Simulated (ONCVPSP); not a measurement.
## Th: one change to an ONCV potential, before and after

```
Element                 : thorium (Th)
Generator               : ONCVPSP 4.0.1
Type                    : optimised norm-conserving Vanderbilt (ONCV)
Functional              : LDA (Perdew-Zunger)
Relativity              : scalar-relativistic
Frozen core             : [Xe] 4f14 5d10
Valence charge          : 12
Reference configuration : 6s2 6p6 6d2 7s2
Partial waves           : 6s+7s: rc 2.35 bohr, ncon 3, nbas 6, qcut 3.8 1/bohr, 2 projectors; 6p: rc 2.05 bohr, ncon 3, nbas 6, qcut 4 1/bohr, 2 projectors, debl 2.2 Ha; 6d: rc 2.90 bohr, ncon 4, nbas 7, qcut 3.5 1/bohr, 3 projectors, debl 2.8 Ha; f scattering state at 0.17 Ha: rc 2.35 bohr, ncon 3, nbas 7, qcut 5.2 1/bohr, 3 projectors, debl 3.3 Ha
Local potential         : polynomial inside 2.05 bohr (lpopt 5, dvloc0 3 Ha)
Core correction         : Teter function, fcfact 2.25, rcfact 1.7
```

In the f channel the program set the typed energies aside and used -0.147, 3.153, 6.453 Ha.

All-electron outer shells of the reference configuration (LDA (Perdew-Zunger), scalar-relativistic, ld1.x):

```tsv
shell	level (eV)	outermost node (bohr)	outermost maximum (bohr)
6s	-46.16	0.81	1.40
6p	-23.48	0.92	1.67
7s	-4.57	1.82	3.49
6d	-3.21	1.13	2.43
```

Change: local potential polynomial inside 2.05 bohr (lpopt 5, dvloc0 6.5 Ha).

Cutoffs: the cutoffs (Ha) at which the residual kinetic energy of the hardest occupied pseudo-wave falls to 1 and 0.1 mHa per electron; they do not see the model core or the augmentation charge, which bear on the density cutoff. Errors are all-electron minus pseudo energies relative to the spin-unpolarised reference configuration.

**Question.** How do hardness, ghosts and transferability respond?

**Answer.** The potential gets neither clearly harder nor softer (14 Ha and 32 Ha → 14 Ha and 32 Ha); the errors of the 4 common tests hardly move; the range in which the s phases agree widens (upper end 2.5 → 3.7); neither file shows a bound ghost.

```tsv
quantity	base	changed
cutoff, loose	14 Ha	14 Ha
cutoff, tight	32 Ha	32 Ha
bound ghosts	none	none
GHOST(+) flags under 300 eV	none	none
error for 6s2 6p6 6d2 7s1, meV [ΔE 7.09 eV]	-4.8	-4.8
error for 6s2 6p6 6d2 7s0, meV [ΔE 19.57 eV]	-22	-22
error for 6s2 6p6 6d1 7s0, meV [ΔE 38.60 eV]	-33	-34
error for 6s2 6p6 6d2 7s1.5, meV [ΔE 2.90 eV]	-1.5	-1.5
s: phases at 2.38 bohr within 0.05 rad from the reference energy up to (Ha; the scan ends near 5)	2.5	3.7
p: phases at 2.08 bohr within 0.05 rad from the reference energy up to (Ha; the scan ends near 5)	3.0	3.1
d: phases at 2.94 bohr within 0.05 rad from the reference energy up to (Ha; the scan ends near 5)	to the end of the scan	to the end of the scan
f: phases at 2.38 bohr within 0.05 rad from the reference energy up to (Ha; the scan ends near 5)	to the end of the scan	to the end of the scan
rms error of d²Exc/dni dnj with the model core, mHa	0.85	0.85
```

Base: The cutoffs count occupied waves only; projector 2 of the f channel, the hardest unoccupied one, needs 65 Ha at the loose tolerance. Changed file: The cutoffs count occupied waves only; projector 2 of the f channel, the hardest unoccupied one, needs 65 Ha at the loose tolerance.

Of two timed runs behind this, the shorter took 5.4 s of wall time and the longer 5.5 s, on one thread (processor not recorded).
